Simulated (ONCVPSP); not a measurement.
# carbon (C): ONCV pseudisation with PBEsol, scalar-relativistic reference atom.

The input file (ONCVPSP 4.0.1):

```
# ATOM AND REFERENCE CONFIGURATION
# atsym  z   nc   nv     iexc    psfile
  C 6.00    1    2  -116133      upf
#
#   n    l    f
    1    0    2.00
    2    0    1.75
    2    1    2.25
#
# PSEUDOPOTENTIAL AND OPTIMIZATION
# lmax
    2
#
#   l,   rc,      ep,       ncon, nbas, qcut
    0    1.25    0.00    4    7    4.60
    1    1.75    0.00    4    8    6.40
    2    1.80    0.41    4    7    5.70
#
# LOCAL POTENTIAL
# lloc, lpopt,  rc(5),   dvloc0
    4    5    1.25    0.00
#
# VANDERBILT-KLEINMAN-BYLANDER PROJECTORs
# l, nproj, debl
    0    1    3.60
    1    1    1.60
    2    2    1.70
#
# MODEL CORE CHARGE
# icmod, fcfact, rcfact
    4    0.70    0.00
#
# LOG DERIVATIVE ANALYSIS
# epsh1, epsh2, depsh
   -2.00    5.00    0.02
#
# OUTPUT GRID
# rlmax, drl
    6.00    0.01
#
# TEST CONFIGURATIONS
# ncnf
    4
# nvcnf
#   n    l    f
    2
    2    0    2.00
    2    1    2.00
#
    2
    2    0    2.00
    2    1    1.00
#
    2
    2    0    2.00
    2    1    0.00
#
    2
    2    0    1.00
    2    1    2.00
#
```

Command:

```bash
oncvpsp.x < C.dat > C.out
```

Resulting log (shortened: citation, most of the input echo, consistency checks and plot data are left out):

```
ONCVPSP  (Optimized Norm-Conservinng Vanderbilt PSeudopotential)
scalar-relativistic version 4.0.1

#   n    l    f        energy (Ha)
    1    0    2.00    -1.0006527E+01
    2    0    1.75    -5.0598182E-01
    2    1    2.25    -1.9651390E-01

Reference configufation results
  iterations    25
  all-electron total energy (Ha)   -3.75160197D+01

Begin loop to  construct optimized pseudo wave functions
and semi-local pseudopoentials for all angular momenta

Calculating optimized projector #   1

 for l=   0

    Fraction of norm inside rc  0.366696
    Optimizing pswf for qcut=   4.59 a_B^-1,  ecut=  10.52 Ha
    Residual kinetic energy error=  6.87D-03 Ha

    Energy error per electron        Cutoff
         Ha          eV             Ha
         0.01000     0.27211        9.19
         0.00100     0.02721       50.60
         0.00010     0.00272       74.00
         0.00001     0.00027       87.62

Calculating optimized projector #   1

 for l=   1

    Fraction of norm inside rc  0.573545
    Optimizing pswf for qcut=   6.40 a_B^-1,  ecut=  20.50 Ha
    Residual kinetic energy error=  3.56D-05 Ha

    Energy error per electron        Cutoff
         Ha          eV             Ha
         0.01000     0.27211       11.51
         0.00100     0.02721       15.64
         0.00010     0.00272       19.08
         0.00001     0.00027       42.18

   Wellstate for l =  2  n =  3
     eigenvalue =   0.4100
     asymptotic potential =   0.9100
     half-point radius =  5.0376

   Wellstate for l =  2  n =  4
     eigenvalue =   2.1100
     asymptotic potential =   2.6100
     half-point radius =  3.2534

Calculating optimized projector #   1

 for l=   2

    Fraction of norm inside rc  0.057075
    Optimizing pswf for qcut=   5.69 a_B^-1,  ecut=  16.21 Ha
    Residual kinetic energy error=  4.93D-06 Ha

    Energy error per electron        Cutoff
         Ha          eV             Ha
         0.01000     0.27211        2.58
         0.00100     0.02721        6.40
         0.00010     0.00272       10.86
         0.00001     0.00027       14.92

Calculating optimized projector #   2

 for l=   2

    Fraction of norm inside rc  0.295570
    Optimizing pswf for qcut=   5.69 a_B^-1,  ecut=  16.21 Ha
    Residual kinetic energy error=  3.19D-04 Ha

    Energy error per electron        Cutoff
         Ha          eV             Ha
         0.01000     0.27211        9.39
         0.00100     0.02721       14.35
         0.00010     0.00272       18.14
         0.00001     0.00027       38.08

Construct Vanderbilt / Kleinmman-Bylander projectors

B matrix Hermiticity error, ll=   2
   1   2    2.2788E-05

  Orthonormal projector coefficients -1.0784E+00 -3.2624E-01

Model core correction analysis
  based on d2Exc/dn_idn_j

d2excae - all-electron derivatives

   -5.050375D-02   -4.321572D-02
   -4.321971D-02   -4.079309D-02

d2excps - pseudofunction derivatives with no core correction

   -5.052060D-02   -4.513290D-02
   -4.513505D-02   -4.284018D-02

rms 2nd derivative error    1.698163E-03

rmatch, rhocmatch    0.5715    2.4745

Coarse scan for minimum error
  matrix elements: rms 2nd-derivative errors (mHa)
  column index : amplitude prefactor to rhocmatch
  row index : scale prefactor to rmatch

         1.500  2.000  2.500  3.000  3.500  4.000  4.500  5.000  5.500  6.000

  1.0    1.614  1.658  1.703  1.742  1.774  1.801  1.822  1.838  1.851  1.860
  1.1    1.514  1.547  1.586  1.622  1.653  1.678  1.698  1.714  1.726  1.735
  1.2    1.405  1.421  1.449  1.475  1.497  1.514  1.527  1.536  1.543  1.546
  1.3    1.290  1.289  1.300  1.312  1.320  1.325  1.327  1.326  1.322  1.317
  1.4    1.178  1.163  1.162  1.162  1.159  1.153  1.145  1.135  1.123  1.111
  1.5    1.083  1.071  1.074  1.077  1.078  1.076  1.073  1.070  1.067  1.066
  1.6    1.026  1.050  1.088  1.125  1.158  1.189  1.219  1.249  1.280  1.312
  1.7    1.038  1.137  1.243  1.341  1.431  1.516  1.596  1.674  1.750  1.825
  1.8    1.142  1.344  1.536  1.709  1.867  2.012  2.149  2.280  2.405  2.527
  1.9    1.341  1.658  1.943  2.196  2.425  2.636  2.834  3.020  3.198  3.368

Nelder-Mead iteration
 converged in  11 steps
amplitude prefactor, scale prefactor
    0.9063    1.8250

Optimized Teter model core charge

d2excps - pseudofunction derivatives with core correction

   -4.874412D-02   -4.379343D-02
   -4.379577D-02   -4.129459D-02

rms 2nd derivative error    1.001674E-03

Pseudoatom total energy   -5.270108

Diagnostic tests using Vanderbilt-Kleinman-Bylander pseudopotentials
  1 or more projectors used as specified by nproj input data

   l    rcore       rmatch      e in        delta e   norm test  slope test

   0   1.2512710   1.2892623  -0.5059818  -0.0000051   0.9999992   1.0000445

   1   1.7596904   1.8131184  -0.1965139  -0.0000012   0.9999994   1.0000076

   2   1.8023046   1.8570265   0.4100000   0.0000056   1.0000274   1.0000274
   2   1.8023046   1.8570265   2.1100000   0.0000077   1.0001010   1.0001010

 Testing for bound ghosts
   n   l    E NL Schr. Eq   E Basis Diag.   E Cutoff

   1   0       -0.505987       -0.486163     79.84

   2   1       -0.196515       -0.190588     71.54

 Testing for highly-localized positive-energy ghosts
       l    <radius>/rc     E Basis Diag.   E Cutoff

Test configuration 0

   n   l     f        eae           eps        diff
   1   0  2.0000  -10.00652678
   2   0  1.7500   -0.50598182   -0.50598693   -5.11D-06
   2   1  2.2500   -0.19651390   -0.19651510   -1.20D-06

    Total energies and differences
      AE_ref= -3.75160197D+01  AE_tst= -3.75160197D+01  dif=  0.00D+00
      PS_ref= -5.27010760D+00  PS_tst= -5.27010760D+00  dif= -1.07D-14
      PSP excitation error=  1.07D-14

Test configuration 1

   n   l     f        eae           eps        diff
   1   0  2.0000   -9.99747441
   2   0  2.0000   -0.50156560   -0.50143401    1.32D-04
   2   1  2.0000   -0.19233060   -0.19217615    1.54D-04

    Total energies and differences
      AE_ref= -3.75160197D+01  AE_tst= -3.75933575D+01  dif= -7.73D-02
      PS_ref= -5.27010760D+00  PS_tst= -5.34744929D+00  dif= -7.73D-02
      PSP excitation error=  3.93D-06

Test configuration 2

   n   l     f        eae           eps        diff
   1   0  2.0000  -10.54785737
   2   0  2.0000   -0.94151944   -0.94058485    9.35D-04
   2   1  1.0000   -0.62131130   -0.61857964    2.73D-03

    Total energies and differences
      AE_ref= -3.75160197D+01  AE_tst= -3.71968820D+01  dif=  3.19D-01
      PS_ref= -5.27010760D+00  PS_tst= -4.95199293D+00  dif=  3.18D-01
      PSP excitation error=  1.02D-03

Test configuration 3

   n   l     f        eae           eps        diff
   1   0  2.0000  -11.28617539
   2   0  2.0000   -1.47651988   -1.47001908    6.50D-03

    Total energies and differences
      AE_ref= -3.75160197D+01  AE_tst= -3.63142155D+01  dif=  1.20D+00
      PS_ref= -5.27010760D+00  PS_tst= -4.07674900D+00  dif=  1.19D+00
      PSP excitation error=  8.45D-03

Test configuration 4

   n   l     f        eae           eps        diff
   1   0  2.0000  -10.55760022
   2   0  1.0000   -0.94549462   -0.94709261   -1.60D-03
   2   1  2.0000   -0.62531636   -0.62560521   -2.89D-04

    Total energies and differences
      AE_ref= -3.75160197D+01  AE_tst= -3.68766818D+01  dif=  6.39D-01
      PS_ref= -5.27010760D+00  PS_tst= -4.63024127D+00  dif=  6.40D-01
      PSP excitation error= -5.28D-04
```

The run took about 3.5 s on one core of a shared server CPU.
